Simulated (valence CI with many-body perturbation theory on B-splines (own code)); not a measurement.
# Sensitivity of CI+MBPT for Fl¹¹⁺

Calculated by configuration interaction combined with many-body perturbation theory (CI+MBPT): three valence electrons over a frozen Dirac-Fock core [Rn] 5f14, radial functions for each j: 6 s, 6 p, 5 d, 5 f, 1 g, with the one-electron correlation potential Σ1, the two-electron term Σ2, the three-electron term Σ3, Breit, model QED; selected CI, second order for the rest, scaled by the run's own slope (own B-spline code, finite nucleus).

No measured spectrum was set against this ion. As an estimate, terms of the open shell hold to 2 to 4 % of their energy, and close levels can change places. Only levels of the ground parity were solved; by the run's estimate the other parity begins above the list, which can be wrong where configurations are misplaced. The start configuration was taken from a lighter ion of the sequence.

The reference run has the lowest level (6d3/2^3) J=3/2 and an ionisation energy of 178.403 eV. Its largest variational space holds 3313 state functions.

Levels are named by their leading jj configuration (3d3/2^4 stands for four electrons in 3d with j = 3/2), which in mixed levels can hold well under half, so a name can repeat and another be missing. Letters in brackets count levels of one name in rising energy.

Changed runs:
A. highest l in the core sums 6 → 5
B. Davidson tolerance 2e-05 → 0.001
C. Breit term on → off; QED terms on → off
D. scale of Σ1 1 → -1 (bad on purpose)

Excitation energies of the reference run in cm⁻¹, and shifts in cm⁻¹:

```
                    Level  Reference       A  B       C       D
(6d3/2^2 6d5/2) J=5/2 [a]      41396    +122  0    +479   -5454
    (6d3/2^2 6d5/2) J=3/2      47583    +114  0    +450   -5293
    (6d3/2^2 6d5/2) J=7/2      52203    +130  0    +508   -5748
    (6d3/2^2 6d5/2) J=1/2      52727    +116  0    +456   -5435
    (6d3/2^2 6d5/2) J=9/2      53424    +128  0    +497   -5531
(6d3/2^2 6d5/2) J=5/2 [b]      75639    +122  0    +514   -6304
(6d3/2 6d5/2^2) J=7/2 [a]      93090    +249  0    +941  -10837
    (6d3/2 6d5/2^2) J=9/2      97923    +253  0    +977  -11121
(6d3/2 6d5/2^2) J=3/2 [a]     102121    +248  0    +924  -10974
    (6d3/2 6d5/2^2) J=1/2     103649    +255  0    +911  -11046
(6d3/2 6d5/2^2) J=5/2 [a]     107782    +228  0    +899  -10600
   (6d3/2 6d5/2^2) J=11/2     108529    +255  0    +983  -11163
   Ionisation energy (eV)    178.403  +0.185  0  +0.072  -4.174
```

No effect on these energies: B.

Run times: 5 timed runs behind this took 1.8 to 2 min of wall time each (median 2 min), on one thread of Arm Neoverse N1. The hosts were shared, so the times are rough.
